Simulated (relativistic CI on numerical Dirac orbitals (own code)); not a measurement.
**Energy levels of Fl89+**

Method of calculation: Dirac-Coulomb-Breit CI, separate exchange-only KLI orbitals for each configuration, model QED (radiative potential, 1s self-energy scaled to tabulated hydrogen-like ionisation energies up to Z = 110 and extrapolated), unscaled Slater integrals (own radial code, finite nucleus).

CI space (outside the closed core [Ne]): 3s2 3p6 3d7, 3s2 3p5 3d8, 3s2 3p4 3d9, 3s 3p6 3d8, 3p6 3d9, 3s2 3p6 3d6 4s, 3s 3p5 3d9, 3s2 3p6 3d6 4p, 3s2 3p6 3d6 4d, 3s2 3p4 3d8 4s, 3s2 3p5 3d7 4s, 3s2 3p6 3d6 4f, 3s2 3p6 3d5 4s2, 3s2 3p4 3d8 4p, 3s2 3p5 3d7 4p, 3s2 3p6 3d5 4s 4p, 3s2 3p4 3d8 4d, 3s2 3p6 3d5 4s 4d, 3s2 3p6 3d6 5s, 3s2 3p6 3d5 4p2, 3s2 3p5 3d6 4s2, 3s 3p5 3d8 4s, 3s2 3p5 3d7 4d, 3s2 3p5 3d7 4f, 3s2 3p6 3d6 5p, 3s 3p6 3d7 4s, 3s2 3p6 3d6 5d, 3s2 3p6 3d6 5f, 3s 3p5 3d8 4d, 3s 3p6 3d7 4p, 3p6 3d8 4s, 3s2 3p5 3d7 5s, 3p6 3d8 4p, 3p6 3d7 4s2. Levels of other configurations are missing.

The lowest level is 3s2 3p6 3d7 4F_9/2, with 50 % of that term; Hund's rules for 3s2 3p6 3d7 give 4F with J = 9/2, in agreement.

```
No.  Configuration  Term     J  E (10³ cm⁻¹)    %  Lifetime (s)           jj configuration (%)
  1    3s2 3p6 3d7    4F   9/2           0.0   50                                3d5/2^3 (100)
  2    3s2 3p6 3d7    2P   3/2         205.2   49                                3d5/2^3 (100)
  3    3s2 3p6 3d7    2D   5/2         326.7   54      3.06e-02                  3d5/2^3 (100)
  4    3s2 3p6 3d7    4F   7/2        4228.8   79      5.37e-10          3d3/2^3 3d5/2^4 (100)
  5    3s2 3p6 3d7    4F   9/2        4291.9   42      1.04e-09          3d3/2^3 3d5/2^4 (100)
  6    3s2 3p6 3d7    4P   3/2        4386.6   38      5.56e-10          3d3/2^3 3d5/2^4 (100)
  7    3s2 3p6 3d7    2H  11/2        4394.0  100      1.24e-08          3d3/2^3 3d5/2^4 (100)
  8    3s2 3p6 3d7    4P   5/2        4419.2   51      1.02e-09          3d3/2^3 3d5/2^4 (100)
  9    3s2 3p6 3d7    2P   1/2        4424.7   52      8.36e-10          3d3/2^3 3d5/2^4 (100)
 10    3s2 3p6 3d7    2F   7/2        4536.3   66      5.01e-09          3d3/2^3 3d5/2^4 (100)
 11    3s2 3p6 3d7    2F   5/2        4589.0   55      2.03e-09          3d3/2^3 3d5/2^4 (100)
 12    3s2 3p6 3d7    2D   3/2        4878.1   88      2.01e-09          3d3/2^3 3d5/2^4 (100)
 13    3s2 3p6 3d7    4F   5/2        8546.1   72      3.19e-10          3d3/2^2 3d5/2^5 (100)
 14    3s2 3p6 3d7    4P   3/2        8620.7   37      3.69e-10          3d3/2^2 3d5/2^5 (100)
 15    3s2 3p6 3d7    2H   9/2        8637.8   54      6.12e-10          3d3/2^2 3d5/2^5 (100)
 16    3s2 3p6 3d7    2G   7/2        8677.1   49      6.12e-10          3d3/2^2 3d5/2^5 (100)
 17    3s2 3p6 3d7    4P   1/2        8693.4   52      4.96e-10          3d3/2^2 3d5/2^5 (100)
 18    3s2 3p6 3d7    2D   5/2        9066.2   61      5.57e-10          3d3/2^2 3d5/2^5 (100)
 19    3p5 3d8(3F)   4G°  11/2        9220.7   84      1.45e-12          3p3/2^3 3d5/2^4 (100)
 20    3p5 3d8(1D)   2D°   5/2        9398.1   54      3.34e-13          3p3/2^3 3d5/2^4 (100)
 21    3p5 3d8(1D)   2F°   7/2        9417.9   52      6.30e-13          3p3/2^3 3d5/2^4 (100)
 22    3p5 3d8(3F)   4F°   9/2        9479.6   56      1.28e-13          3p3/2^3 3d5/2^4 (100)
 23    3p5 3d8(1D)   2P°   1/2        9675.5   58      1.02e-13          3p3/2^3 3d5/2^4 (100)
 24    3p5 3d8(3F)   2F°   7/2        9864.2   46      5.94e-14          3p3/2^3 3d5/2^4 (100)
 25    3p5 3d8(1S)   2P°   3/2        9899.9   62      2.39e-13          3p3/2^3 3d5/2^4 (100)
 26    3p5 3d8(3F)   2D°   5/2        9908.7   58      1.08e-13          3p3/2^3 3d5/2^4 (100)
 27    3p5 3d8(1S)   2P°   3/2       10048.4   46      6.31e-14          3p3/2^3 3d5/2^4 (100)
 28    3s2 3p6 3d7    2D   3/2       12961.7   47      2.61e-10            3d3/2 3d5/2^6 (100)
 29    3p5 3d8(3F)   4G°   9/2       13543.8   63      3.30e-13  3p3/2^3 3d3/2^3 3d5/2^5 (100)
 30    3p5 3d8(3F)   4F°   7/2       13625.2   33      2.50e-13  3p3/2^3 3d3/2^3 3d5/2^5 (100)
```

Energies count from the lowest computed level; ° marks odd parity; lifetimes are radiative, by E1, M1, E2, M2 decay to levels of this space only; some are left blank where a channel outside the calculation adds to the decay or the decay crosses a small, uncertain gap. Percentages are summed over parent terms; the parents shown are those of the largest component, closed shells are left out there. Filled j subshells are mostly left out of the jj labels.

The mean weight of the leading LS term, summed over parents, in these 30 levels is 57 %, and that of the leading jj configuration (from the same eigenvectors) 100 %, so jj coupling describes them better and the LS labels are nominal.

At this charge energies of transitions that change n are usually good to better than 1 %, and those within a shell (Δn = 0) to a few per cent.

LS names give the leading component of a level, which can be under half, so a name can repeat, a term be missing and a line seem to break the LS rules.

The run behind this took 16 s of wall time on one thread (processor not recorded).
